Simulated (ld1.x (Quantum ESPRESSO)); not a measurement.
# Building the ultrasoft potential for Eu (LDA (PZ), fully relativistic).

ld1.x (Quantum ESPRESSO) 7.5 input, shortened:

```
&input
   title='Eu', zed=63., rel=2, dft='PZ', iswitch=3,
   config='[Xe] 4f7 5d0 6s2 6p0', rel_dist='average'
 /
 &inputp
   pseudotype=3, tm=.true., lloc=-2, rcloc=2.78,
   nlcc=.false.,
   which_augfun='PSQ', rmatch_augfun=0.85
 /
8
5S  1  0   2.00   0.00  2.15  2.80  0.0
6S  2  0   2.00   0.00  2.15  2.80  0.0
5P  2  1   6.00   0.00  2.15  2.65  0.0
6P  3  1   0.00   0.00  2.15  2.65  0.0
4D  3  2  10.00   0.00  1.05  1.30  0.0
5D  4  2   0.00   0.00  1.05  1.30  0.0
4F  4  3   7.00   0.00  1.10  1.45  0.0
4F  4  3   0.00   2.20  1.10  1.45  0.0
 &test
   configts(1)='4d10 4f7 5s2 5p6 5d0 6s2 6p0'
 /
```

Open shells are filled in proportion to 2j + 1 (rel_dist='average').

Results:

* Configuration tests: test run stopped at test 1 of 7 (negative rho)
* Lowest eigenvalue of the overlap operator: 0.08 (p1/2 channel)
* Density cutoff estimated by the generator: 978 Ry

A Bessel basis up to 400 Ry misses an occupied level by 0.12 Ry, so cutoffs and ghosts were not judged.

Generation and tests took about 2.8 s on one core of a shared server CPU.
